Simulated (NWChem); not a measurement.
Everything below was run with NWChem. System: CH3NOSi, charge 0, spin multiplicity 1, at a geometry optimised with PBE0/def2-SVP. The structure started from a generated list of species. Level: MP2/def2-TZVP, 8 core orbitals frozen.

NWChem printed:

```
             Northwest Computational Chemistry Package (NWChem) 7.3.0
             --------------------------------------------------------

                                NWChem Input Module
                                -------------------

 Scaling coordinates for geometry "geometry" by  1.889725989
 (inverse scale =  0.529177249)

 Turning off AUTOSYM since
 SYMMETRY directive was detected!

                             Geometry "geometry" -> ""
                             -------------------------

 Output coordinates in angstroms (scale by  1.889725989 to convert to a.u.)

  No.       Tag          Charge          X              Y              Z
 ---- ---------------- ---------- -------------- -------------- --------------
    1 C                    6.0000     1.16574800    -0.01693600     0.00000000
    2 N                    7.0000     0.52277900    -1.12850800     0.00000000
    3 Si                  14.0000    -0.90071000    -0.07016400     0.00000000
    4 O                    8.0000     0.39533800     1.11013100     0.00000000
    5 H                    1.0000     2.25772200     0.13094400     0.00000000
    6 H                    1.0000    -1.73221300    -0.01426100     1.22879800
    7 H                    1.0000    -1.73221300    -0.01426100    -1.22879800

 Effective nuclear repulsion energy (a.u.)     160.8868414695

            Nuclear Dipole moment (a.u.)
            ----------------------------
        X                 Y               Z
 ---------------- ---------------- ----------------
     0.0000018897     0.0000037795     0.0000000000

      Symmetry information
      --------------------

 Group name             Cs
 Group number              2
 Group order               2
 No. of unique centers     6

      Symmetry unique atoms

     1    2    3    4    5    6


 Summary of "ao basis" -> "" (spherical)
 ------------------------------------------------------------------------------
       Tag                 Description            Shells   Functions and Types
 ---------------- ------------------------------  ------  ---------------------
 *                         def2-tzvp                  on all atoms

 Summary of "ao basis" -> "ao basis" (spherical)
 ------------------------------------------------------------------------------
       Tag                 Description            Shells   Functions and Types
 ---------------- ------------------------------  ------  ---------------------
 C                         def2-tzvp                11       31   5s3p2d1f
 N                         def2-tzvp                11       31   5s3p2d1f
 Si                        def2-tzvp                13       37   5s5p2d1f
 O                         def2-tzvp                11       31   5s3p2d1f
 H                         def2-tzvp                 4        6   3s1p

                                 NWChem SCF Module
                                 -----------------

  ao basis        = "ao basis"
  functions       =   148
  atoms           =     7
  closed shells   =    19
  open shells     =     0
  charge          =   0.00
  wavefunction    = RHF
  use symmetry    = T
  symmetry adapt  = T

 Summary of "ao basis" -> "ao basis" (spherical)
 ------------------------------------------------------------------------------
       Tag                 Description            Shells   Functions and Types
 ---------------- ------------------------------  ------  ---------------------
 C                         def2-tzvp                11       31   5s3p2d1f
 N                         def2-tzvp                11       31   5s3p2d1f
 Si                        def2-tzvp                13       37   5s5p2d1f
 O                         def2-tzvp                11       31   5s3p2d1f
 H                         def2-tzvp                 4        6   3s1p

      Symmetry analysis of basis
      --------------------------

        a'         99
        a"         49

 Forming initial guess at       0.1s

      Superposition of Atomic Density Guess
      -------------------------------------

 Sum of atomic energies:        -457.10202536

      Non-variational initial energy
      ------------------------------

 Total energy =    -458.961102
[...]
   106      0.194259  4 O  py                44      0.185817  2 N  py
   109      0.185498  4 O  py

 Vector   19  Occ=2.000000D+00  E=-4.170570D-01  Symmetry=a"
              MO Center=  5.2D-01, -3.1D-01, -3.0D-13, r^2= 1.9D+00
   Bfn.  Coefficient  Atom+Function         Bfn.  Coefficient  Atom+Function
  ----- ------------  ---------------      ----- ------------  ---------------
    39      0.293759  2 N  pz                42      0.282330  2 N  pz
   107     -0.250560  4 O  pz               110     -0.233731  4 O  pz
    45      0.201018  2 N  pz               113     -0.196456  4 O  pz
    11      0.165370  1 C  pz                 8      0.164506  1 C  pz

 Vector   20  Occ=0.000000D+00  E= 9.048833D-02  Symmetry=a'
              MO Center= -1.4D+00, -1.5D-01, -2.4D-12, r^2= 4.6D+00
   Bfn.  Coefficient  Atom+Function         Bfn.  Coefficient  Atom+Function
  ----- ------------  ---------------      ----- ------------  ---------------
    81      1.251226  3 Si py                36      0.994156  2 N  s
   104     -0.466624  4 O  s                  5     -0.431134  1 C  s
    12      0.336357  1 C  px                43     -0.330654  2 N  px
    80      0.299027  3 Si px                78      0.282598  3 Si py
   111      0.263067  4 O  px

 Vector   21  Occ=0.000000D+00  E= 1.277327D-01  Symmetry=a'
              MO Center= -1.7D+00,  3.5D-02,  2.1D-14, r^2= 5.9D+00
   Bfn.  Coefficient  Atom+Function         Bfn.  Coefficient  Atom+Function
  ----- ------------  ---------------      ----- ------------  ---------------
    80      2.958505  3 Si px                67      1.863905  3 Si s
     5     -1.817106  1 C  s                 12      1.320891  1 C  px
    36     -0.798980  2 N  s                139      0.693564  6 H  s
   145      0.693564  7 H  s                133     -0.665948  5 H  s
    43      0.441471  2 N  px                77      0.395084  3 Si px

 Vector   22  Occ=0.000000D+00  E= 1.394303D-01  Symmetry=a"
              MO Center=  8.1D-01, -2.4D-01,  3.7D-12, r^2= 3.2D+00
   Bfn.  Coefficient  Atom+Function         Bfn.  Coefficient  Atom+Function
  ----- ------------  ---------------      ----- ------------  ---------------
    14      0.887821  1 C  pz                82     -0.807589  3 Si pz
   139      0.609933  6 H  s                145     -0.609933  7 H  s
    45     -0.422359  2 N  pz                 8      0.297439  1 C  pz
    11      0.283251  1 C  pz               113     -0.192293  4 O  pz
    39     -0.183174  2 N  pz                42     -0.157115  2 N  pz

 center of mass
 --------------
 x =   0.03152121 y =  -0.00282463 z =   0.00000000

 moments of inertia (a.u.)
 ------------------
         145.512062924111          -2.282824957613           0.000000000000
          -2.282824957613         212.621445819853           0.000000000000
           0.000000000000           0.000000000000         336.396299710098

  Mulliken analysis of the total density
  --------------------------------------

    Atom       Charge   Shell Charges
 -----------   ------   -------------------------------------------------------
    1 C    6     5.63   0.86  1.12  0.52  0.55  0.04  1.14  1.04  0.15  0.05  0.15  0.02
    2 N    7     7.57   0.82  1.16  0.54  0.90  0.29  1.42  1.69  0.71  0.01  0.05  0.00
    3 Si  14    13.33   2.00  0.58  1.39  0.79  0.36  4.12  1.73  0.51  1.13  0.16  0.22  0.26  0.08
    4 O    8     8.54   0.79  1.18  0.56  0.97  0.32  1.83  2.09  0.76  0.00  0.03  0.00
    5 H    1     0.87   0.26  0.49  0.10  0.02
    6 H    1     1.03   0.24  0.56  0.23  0.01
    7 H    1     1.03   0.24  0.56  0.23  0.01

       Multipole analysis of the density wrt the origin
       ------------------------------------------------

     L   x y z        total         open         nuclear
     -   - - -        -----         ----         -------
     0   0 0 0     -0.000000      0.000000     38.000000

     1   1 0 0     -0.384774      0.000000      0.000002
     1   0 1 0      0.314256      0.000000      0.000004
     1   0 0 1      0.000000      0.000000      0.000000

     2   2 0 0    -18.681221      0.000000    120.607569
     2   1 1 0      1.261200      0.000000      1.759250
     2   1 0 1     -0.000000      0.000000      0.000000
     2   0 2 0    -27.414137      0.000000     67.357539
     2   0 1 1     -0.000000      0.000000      0.000000
     2   0 0 2    -22.871754      0.000000     10.784218

                   NWChem MP2 Semi-direct Energy/Gradient Module
                   ---------------------------------------------

  Basis functions       =    148
  Molecular orbitals    =    148
  Frozen core           =      8
  Frozen virtuals       =      0
  Active alpha occupied =     11
  Active beta occupied  =     11
  Active alpha virtual  =    129
  Active beta virtual   =    129
  Use MO symmetry       = T
  Use skeleton AO sym   = T

  AO/Fock/Back tols     =   1.0D-09  1.0D-09  1.0D-09

 GA uses MA = F    GA memory limited = T

 Available:
  local mem=  1.26D+08
 global mem=  1.44D+08
 local disk=  0.00D+00
  mp2_memr nvloc                   129
  nvloc new                   129
   1 passes of  11:        5242880                     115605                  52760724.
   1 passes of  11: M    126148529           G      144135392           F     120905649.

 Semi-direct pass number   1 of   1  for RHF alpha+beta  at        7.9s
  vrange nnbf                 10928
  mp2_eaftype                   201  avail_ma_in_mb                  1099
 EAF : mp2_eaftype filesize         201   26380362.
  mp2_eaf for mointskh                    201
Node 0 wrote    124.1 Mb in      0.0 s     Agg I/O rate:  4461.7 Mb/s
 Done moints_semi at       15.6s
  mp2_eaftype                   201  avail_ma_in_mb                   898
 EAF : mp2_eaftype filesize         201   26380362.
  mp2_eaf for kh                   201
 Done maket at       15.9s
 Done multipass loop at       15.9s

          -------------------------------------------
          SCF energy                -457.947510478970
          Correlation energy          -0.691064149952
          Singlet pairs               -0.434467796743
          Triplet pairs               -0.256596353209
          Total MP2 energy          -458.638574628922
          -------------------------------------------

          ---------------------------------------------------
                    Spin Component Scaled (SCS) MP2
          Same spin pairs                     -0.171064235472
          Same spin scaling factor             0.333333333333
          Opposite spin pairs                 -0.519999914479
          Opposite spin scaling fact.          1.200000000000
          SCS-MP2 correlation energy          -0.681021309199
          Total SCS-MP2 energy              -458.628531788170
          ---------------------------------------------------

 -----------------------
 Performance information
 -----------------------

 Timer overhead =  1.53D-07 seconds/call

               Nr. of calls         CPU time (s)                 Wall time (s)                GFlops
             ---------------    -------------------     ------------------------------   -------------------
Name         Min   Avg   Max    Min     Avg     Max     Min     Avg     Max   Mx/calls   Min     Max     Sum
mp2: moin     1     1     1    7.7     7.7     7.7      7.7     7.7     7.7     7.7      0.0     0.0     0.0
mp2: make     1     1     1   0.32    0.32    0.32     0.32    0.32    0.32    0.32      0.0     0.0     0.0
mp2: tota     1     1     1    8.1     8.1     8.1      8.1     8.1     8.1     8.1      0.0     0.0     0.0

 The average no. of pstat calls per process was 3.00D+00
 with a timing overhead of 4.60D-07s

 Task  times  cpu:       15.9s     wall:       15.9s

 Total times  cpu:       15.9s     wall:       15.9s
```

### Question
Write an NWChem input that would produce this output.

### Answer
This is not unique; one that fits is 
```
start mol
memory heap 200 mb stack 900 mb global 1100 mb
geometry units angstroms nocenter noautoz
  C      1.165748    -0.016936     0.000000
  N      0.522779    -1.128508     0.000000
  Si    -0.900710    -0.070164     0.000000
  O      0.395338     1.110131     0.000000
  H      2.257722     0.130944     0.000000
  H     -1.732213    -0.014261     1.228798
  H     -1.732213    -0.014261    -1.228798
  symmetry group Cs
end
basis spherical
  * library def2-tzvp
end
scf
  rhf
  nopen 0
  maxiter 100
  thresh 1e-7
  semidirect memsize 60000000 filesize 0
end
mp2
  freeze core 8
end
task mp2 energy
```
